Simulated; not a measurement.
The structure below was handed to an optimiser as a first guess. [H5O4Si]+ (intended: SMILES O[Si](O)(O)[OH2+]), torsions set: O1-Si2-O5-H9 = -60 deg, O5-Si2-O3-H7 = 90 deg.

```xyz
10

O      0.6207    -0.4387     1.5317
Si     0.3954    -0.0980     0.0004
O      0.2872    -1.2541    -1.0890
O      1.0042     1.3110    -0.4028
O     -1.3685     0.3501    -0.1521
H      0.4197    -1.2460     2.0041
H      0.4159    -1.2038    -2.0323
H      1.8454     1.6857    -0.1485
H     -2.0075    -0.3312     0.1027
H     -1.6122     1.2254     0.1855
```
Charge +1, spin multiplicity 1.

Q: Where does a relaxation with PBE0/def2-TZVP, restricted take it?

A: After 20 energy evaluations the energy has fallen by 3.98 kcal/mol and the intended bonds are there. The end point (C1): minimum. The set torsions now read -51, 88°.

Final geometry:
Bond lengths (Å): O1–Si2 1.590, O1–H6 0.961, Si2–O3 1.589, Si2–O4 1.593, Si2–O5 1.808, O3–H7 0.961, O4–H8 0.960, O5–H9 0.969, O5–H10 0.970; angles (°): Si2–O1–H6 123.6, O1–Si2–O3 112.8, O1–Si2–O4 117.9, O1–Si2–O5 102.8, O3–Si2–O4 120.1, O3–Si2–O5 104.0, O4–Si2–O5 94.1, Si2–O3–H7 125.1, Si2–O4–H8 125.1, Si2–O5–H9 122.6, Si2–O5–H10 118.6, H9–O5–H10 111.8.

Bonds are judged by distance (1.2 times the sum of covalent radii, 1.32 for bridging hydrogen, 1.5 where pieces are held stiffly; atoms across a flat four-ring of two O, N, S or halogen bridges, and doubly bridged s-block atoms, are not joined).
